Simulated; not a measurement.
Coulomb parameter of the 5d shell of the osmium ion Os+ in the model configuration [Xe] 4f14 5d4.5 6s1 6p1.5, as a second difference U = [E(n + 1) + E(n - 1) - 2 E(n)] / (1)^2 with all orbitals relaxed. "Bare": the charge of the atom changes with n. "Screened": the 6p shell takes up the change at fixed total charge, which measures U(5d,5d) + U(6p,6p) - 2 U(5d,6p). Calculated with a radial shooting solver on a logarithmic mesh with Libxc functionals: scalar-relativistic Kohn-Sham, PBE, spin-unpolarised, spherical densities, finite nucleus; Fermi nuclear charge, rms radius 5.4126 fm. Estimate both.

Answer. U(bare) = 10.702 eV, U(screened by 6p) = 2.194 eV, against the Slater integral F0(5d,5d) = 14.969 eV with frozen orbitals.

Time and hardware: 5 timed runs behind this took 0.17 to 0.18 s of wall time each (median 0.17 s), on one thread (processor not recorded).
